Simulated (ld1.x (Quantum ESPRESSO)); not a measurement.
# europium PAW: all-electron and pseudo phase curves

- Element: Eu
- Generator: ld1.x (Quantum ESPRESSO) 7.5
- Type: PAW
- Functional: PBEsol
- Relativity: fully relativistic
- Frozen core: [Kr] 4d10
- Valence charge: 17
- Reference configuration: 4f6 5s2 5p6 5d1 6s2 6p0
- Partial waves: 5s (bound): rcut 1.75, rcutus 2.30 bohr; 6s (bound): rcut 1.75, rcutus 2.30 bohr; 5p (bound): rcut 2.10, rcutus 2.30 bohr; 6p (bound, empty): rcut 2.10, rcutus 2.30 bohr; 5d (bound): rcut 1.80, rcutus 2.20 bohr; 5d channel at 3.25 Ry: rcut 1.80, rcutus 2.20 bohr; 4f (bound): rcut 1.10, rcutus 1.45 bohr; 4f channel at 1.15 Ry: rcut 1.10, rcutus 1.45 bohr
- Local potential: all-electron potential smoothed inside 1.65 bohr (lloc = -1)
- Core correction: Bessel-smoothed model core inside 0.90 bohr
- Augmentation charge: PSQ, inside the norm-conserving radii

Open shells are filled in proportion to 2j + 1 (rel_dist='average').

The phase is arctan(r·u′/u) with u = r·R(r), unwrapped; energies in Ry, scanned from -6 to 5 Ry. A pole is an energy at which the radial function vanishes at the test radius. The pseudo phase is shifted by a multiple of π to meet the all-electron one at the reference energy, and phase errors are pseudo minus all-electron; the curves can meet again beyond the range given. Levels narrower than the energy grid can be missing from the lists of poles.

Task: For each channel, where are the poles, and over which energies does the pseudopotential scatter like the atom?

Result:

```
channel  radius (bohr)  reference energy (Ry)  poles, all-electron  poles, pseudo  unbroken range about the reference energy with phases within 0.05 rad  phase error 1 Ry above the reference energy (rad)
      s           2.49                  -0.30                -3.33    -3.33, 3.08                                                              below 3.0                                             +0.001
   p1/2           2.49                  -0.11                -1.77          -1.77                                                        the whole range                                             -0.001
   p3/2           2.49                  -0.09                -1.35          -1.35                                                        the whole range                                             +0.000
   d3/2           2.49                  -0.21                 1.23           1.23                                                        the whole range                                             +0.000
   d5/2           2.49                  -0.19                 1.32           1.32                                                        the whole range                                             +0.000
   f5/2           2.49                  -0.64          -0.58, 4.75    -0.58, 4.76                                                        the whole range                                             +0.000
   f7/2           2.49                  -0.59          -0.53, 4.78    -0.53, 4.79                                                        the whole range                                             +0.000
```

The ghost test of this file was not conclusive.

Phases in the d5/2 channel:

```csv
E (Ry),all-electron,pseudo
-6.00,1.400,1.400
-5.74,1.396,1.395
-5.48,1.391,1.391
-5.22,1.386,1.386
-4.96,1.381,1.380
-4.70,1.375,1.374
-4.44,1.368,1.368
-4.18,1.361,1.361
-3.92,1.353,1.352
-3.66,1.343,1.343
-3.40,1.333,1.333
-3.14,1.321,1.321
-2.88,1.307,1.306
-2.62,1.290,1.289
-2.36,1.269,1.269
-2.10,1.243,1.243
-1.84,1.210,1.210
-1.58,1.165,1.164
-1.32,1.100,1.100
-1.06,0.999,0.999
-0.80,0.823,0.823
-0.54,0.473,0.473
-0.28,-0.189,-0.189
-0.02,-0.836,-0.836
0.24,-1.173,-1.173
0.50,-1.345,-1.345
0.76,-1.447,-1.447
1.02,-1.515,-1.515
1.28,-1.565,-1.565
1.54,-1.605,-1.605
1.80,-1.639,-1.639
2.06,-1.671,-1.671
2.32,-1.701,-1.701
2.58,-1.732,-1.732
2.84,-1.766,-1.766
3.10,-1.804,-1.804
3.36,-1.850,-1.850
3.62,-1.908,-1.908
3.88,-1.986,-1.986
4.14,-2.100,-2.099
4.40,-2.281,-2.277
4.66,-2.586,-2.575
4.92,-3.071,-3.048
```

The run behind this took 2.5 s (wall time) on one thread (processor not recorded).
